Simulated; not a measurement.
All-electron atom: the praseodymium ion Pr4+ in [Xe] 6p1 (not the ground configuration).

Calculated with a radial shooting solver on a logarithmic mesh with Libxc functionals: scalar-relativistic Kohn-Sham, PBE, spin-unpolarised, spherical densities, finite nucleus; Fermi nuclear charge, rms radius 4.8919 fm.

Energy parts (eV):
| part | energy |
|---|---|
| total | -251242.08 |
| kinetic | 266834.19 |
| electron-nucleus | -606060.31 |
| Hartree | 93787.30 |
| exchange-correlation | -5803.25 |

Orbitals (lengths in bohr, moments of r in powers of bohr; r(90%) holds 90 % of the orbital's charge):
orbital,occ.,eigenvalue (eV),r(90%)
1s,2,-41875.73,0.0435
2s,2,-6792.673,0.159
2p,6,-6084.774,0.147
3s,2,-1520.592,0.400
3p,6,-1296.380,0.405
3d,10,-981.3808,0.387
4s,2,-354.6347,0.885
4p,6,-280.6301,0.945
4d,10,-174.5263,1.06
5s,2,-88.8860,1.97
5p,6,-68.2645,2.22
6p,1,-26.9919,4.68

The highest occupied level is 6p at -26.992 eV. The density falls to 0.001 e/bohr^3 at r = 4.30 bohr.

Cost: the run behind this took 0.13 s on one thread (processor not recorded).
